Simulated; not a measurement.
The numbers below are computed, except where a source is named.
Coulomb parameter of the 5f shell of the fermium ion Fm+ in the model configuration [Rn] 5f12 7s1, as a second difference U = [E(n + 1) + E(n - 1) - 2 E(n)] / (1)^2 with all orbitals relaxed. "Bare": the charge of the atom changes with n. "Screened": the 7s shell takes up the change at fixed total charge, which measures U(5f,5f) + U(7s,7s) - 2 U(5f,7s). Level of theory: scalar-relativistic Kohn-Sham, r2SCAN, spin-unpolarised, spherical densities, finite nucleus; meta-GGA in the generalised Kohn-Sham scheme; Fermi nuclear charge, rms radius 5.89 fm (estimated from 0.836 A^(1/3) + 0.57 fm) (a radial shooting solver on a logarithmic mesh with Libxc functionals). Estimate both.

Answer. U(bare) = 12.993 eV, U(screened by 7s) = 3.918 eV, against the Slater integral F0(5f,5f) = 22.473 eV with frozen orbitals.

Time and hardware: 5 timed runs behind this needed 0.17 to 1.2 s of wall time each (median 0.19 s), on one thread (processor not recorded).
